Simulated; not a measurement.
Reactions of C3H5FO, SMILES `CC1OC1F`.

Gas-phase electronic energies from the program, PBE0-D4/def2-TZVP geometries. CBS: MP2 limit from def2 TZ/QZ plus the TZ coupled-cluster correction, frozen cores. This one scheme is used for every species, atoms too. Functionals use def2-TZVPP. Open shells (•) are unrestricted, without spin–orbit coupling. Spin–orbit coupling would lower the free atoms: a little for C, F, O. Elements past krypton have def2 core potentials. Bonds to Sb are less sure, by a few kJ/mol each and by 10 to 20 or more in all where they break to atoms, as the def2 sets lack core-valence functions. Each species was taken in one conformer, which may not be the lowest.

```json
{"reaction": "`C[C@@H]1O[C@H]1F` → 3 C• + F• + 5 H• + O•", "r2SCAN-D4 (eV)": "42.07", "CCSD/CBS(def2) (eV)": "41.05", "ωB97X-V (eV)": "41.98", "PBE-D4 (eV)": "43.30", "CCSD(T)/CBS(def2) (eV)": "41.77"}
{"reaction": "`C[C@@H]1O[C@H]1F` + H₂ → `CC1CO1` + H–F", "r2SCAN-D4 (eV)": "-0.59", "CCSD/CBS(def2) (eV)": "-0.82", "ωB97X-V (eV)": "-0.63", "PBE-D4 (eV)": "-0.61", "CCSD(T)/CBS(def2) (eV)": "-0.79"}
{"reaction": "`C[C@@H]1O[C@H]1F` + `[SbH3]` → `C[C@H]1O[C@@H]1[SbH2]` + H–F", "r2SCAN-D4 (eV)": "-0.07", "CCSD/CBS(def2) (eV)": "-0.28", "ωB97X-V (eV)": "-0.06", "PBE-D4 (eV)": "-0.14", "CCSD(T)/CBS(def2) (eV)": "-0.33"}
{"reaction": "`C[C@@H]1O[C@H]1F` + H₂ → `FC1CO1` + CH₄", "r2SCAN-D4 (eV)": "-0.49", "CCSD/CBS(def2) (eV)": "-0.53", "ωB97X-V (eV)": "-0.50", "PBE-D4 (eV)": "-0.47", "CCSD(T)/CBS(def2) (eV)": "-0.49"}
{"reaction": "`C[C@@H]1O[C@H]1F` → `C=CC(O)F`", "r2SCAN-D4 (eV)": "-0.35", "CCSD/CBS(def2) (eV)": "-0.52", "ωB97X-V (eV)": "-0.32", "PBE-D4 (eV)": "-0.31", "CCSD(T)/CBS(def2) (eV)": "-0.51"}
{"reaction": "`C[C@@H]1O[C@H]1F` + `CC(=O)O` → `COC(C)=O` + `FC1CO1`", "r2SCAN-D4 (eV)": "0.65", "CCSD/CBS(def2) (eV)": "0.66", "ωB97X-V (eV)": "0.63", "PBE-D4 (eV)": "0.66", "CCSD(T)/CBS(def2) (eV)": "0.66"}
{"reaction": "`C[C@@H]1O[C@H]1F` → `CC1(F)CO1`", "r2SCAN-D4 (eV)": "-0.08", "CCSD/CBS(def2) (eV)": "-0.08", "ωB97X-V (eV)": "-0.08", "PBE-D4 (eV)": "-0.06", "CCSD(T)/CBS(def2) (eV)": "-0.08"}
{"reaction": "`C[C@@H]1O[C@H]1F` + H–F → `F[C@@H]1O[C@H]1F` + CH₄", "r2SCAN-D4 (eV)": "0.18", "CCSD/CBS(def2) (eV)": "0.38", "ωB97X-V (eV)": "0.21", "PBE-D4 (eV)": "0.21", "CCSD(T)/CBS(def2) (eV)": "0.38"}
{"reaction": "`C[C@@H]1O[C@H]1F` → `FC1CCO1`", "r2SCAN-D4 (eV)": "-0.02", "CCSD/CBS(def2) (eV)": "-0.14", "ωB97X-V (eV)": "-0.12", "PBE-D4 (eV)": "-0.04", "CCSD(T)/CBS(def2) (eV)": "-0.12"}
{"reaction": "`C[C@@H]1O[C@H]1F` → `OC1(F)CC1`", "r2SCAN-D4 (eV)": "-0.08", "CCSD/CBS(def2) (eV)": "-0.13", "ωB97X-V (eV)": "-0.10", "PBE-D4 (eV)": "-0.06", "CCSD(T)/CBS(def2) (eV)": "-0.11"}
```

Largest T1 diagnostic: 0.015, for `CC(=O)O`.

Wall times of runs on species here (2 to 12 atoms): PBE0-D4/def2-TZVPP single point (15 runs), 0.05 to 4.4 s each; PBE-D4/def2-TZVPP single point (15 runs), 0.1 to 4.4 s each; r2SCAN-D4/def2-TZVPP single point (15 runs), 0.2 to 8.5 s each; PBE0-D4/def2-TZVP relaxation (15 runs), 0.15 to 35 s each; PBE0-D4/def2-TZVP vibrational analysis (12 runs), 0.15 s to 3.2 min each; CCSD(T)/def2-TZVPP single point (15 runs), 0.1 s to 6.9 min each. They ran on 2 to 4 threads of various Arm Neoverse and Intel Xeon processors (where recorded). Some hosts were shared, so the times are rough. The program was a development build.
